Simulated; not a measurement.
Values are calculated unless marked as measured or tabulated.
Ionisation of the astatine ion At+, [Hg] 6p4, to [Hg] 6p3 as the strength of local exchange is varied. Level of theory: scalar-relativistic Kohn-Sham, Slater X-alpha exchange (alpha = 2/3 is LDA exchange), no correlation, spin-unpolarised, spherical densities, point nucleus (a radial shooting solver on a logarithmic mesh with Libxc functionals).

alpha  E(At+) (hartree)  exchange (hartree)  IE (eV)  -e of the level emptied (eV)  <r> of it (bohr)
0.667       -22846.8540           -390.1551   17.696                   13.468 (6p)             2.496
0.676       -22852.1541           -395.5122   17.798                   13.564 (6p)             2.491
0.717       -22876.3147           -419.9480   18.266                   14.002 (6p)             2.470
0.831       -22943.6285           -488.1598   19.597                   15.253 (6p)             2.414
0.845       -22951.9088           -496.5639   19.763                   15.410 (6p)             2.407

NIST Atomic Spectra Database: 17.88 eV (semi-empirical). The Delta-SCF value meets it near alpha = 0.68. Spin polarisation and multiplet splitting are left out, so open shells lie too high by an amount that depends on their filling. Spin-orbit splitting is averaged out at the scalar-relativistic level.

Beside tabulated values, note that spin-unpolarised runs miss the spin-polarisation part of the exchange energy of open shells, and scalar-relativistic runs lack spin-orbit coupling.

Time and hardware: 10 timed runs behind this took 0.15 to 0.21 s of wall time each (median 0.17 s), on one thread (processor not recorded).
